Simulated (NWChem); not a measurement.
System: InH$_{4}$SCl; SMILES of its parts S.[Cl][InH2]

Here is an NWChem input.

```
start job
memory heap 200 mb stack 900 mb global 1100 mb
geometry units angstroms noautoz
  In     0.778786     0.265156    -0.047649
  H      1.660884     0.173945    -1.515958
  H      1.206807     0.200253     1.615085
  Cl    -1.371640     1.324572    -0.365404
  S     -0.706584    -2.170548    -0.226929
  H     -1.017679    -2.194796     1.088068
  H     -1.678069    -1.260530    -0.502845
end
basis spherical
  * library def2-svp
end
ecp
  In library def2-ecp
end
dft
  xc xpbe96 cpbe96
  iterations 150
  mulliken
end
task dft energy
```

The geometry was optimised at PBE0/def2-SVP. def2 effective core potentials on In; no spin-orbit coupling.

Predict the main results of this run. (PBE/def2-SVP with def2 effective core potentials on In.) Quantities: energy (Ha); highest occupied level (eV); orbital gap (eV); dipole (D).


- energy (Ha) = -1050.32
- highest occupied level (eV) = -6.31
- orbital gap (eV) = 4.89
- dipole (D) = 3.16
